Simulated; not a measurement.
Input (wB97X/def2-TZVPD):

Input:
```yaml
crystal:
  periodic: [false, false, false]
  atoms:
    - {symbol: Cl, position_ang: [-1.40250737, -0.20014729, 0.02098688]}
    - {symbol: C, position_ang: [-0.03054783, 0.84410807, 0.00883340]}
    - {symbol: Cl, position_ang: [1.41328896, -0.09777321, -0.02410455]}
basis:
  gaussian:
    orbitals: def2-TZVPD
hamiltonian:
  xc: {name: wB97X}
total_charge: -1
magnetization: {spin_polarized: true, initial_magnetization: 1}
```

Output:

```
WARN dft: RAYON_NUM_THREADS=1 ignored (pool sized by the plan → 1); use --threads N
Functional definition: wB97X
integrals: 0.07 GiB planned
752 factors; their error is unknown
integrals: 0.10 GiB planned
160 factors; integrals over basis functions are off by at most 5.4e-5 eV
mean field: 0.73 GiB planned
mean field evaluation 1: about -26080.0151 eV, gradient 1.5e1 eV
mean field evaluation 2: about -26080.9004 eV, gradient 9.2e0 eV
mean field evaluation 4: about -26081.2444 eV, gradient 5.9e-1 eV
mean field evaluation 8: about -26081.2577 eV, gradient 3.6e-2 eV
mean field evaluation 16: about -26081.2913 eV, gradient 2.7e-4 eV
mean field -26081.29126622 eV, -958.4697754993 hartree, gradient 2.8e-5 eV, S^2 0.757556; 0 other end points of the search recorded, 0 dependent functions left out
reference -26081.29122768 eV, -958.4697740830 hartree; 21, 20 occupied and 108, 109 virtual orbitals, 752 factors
Total energy: -26081.29122768 eV, -958.4697740830 hartree
```
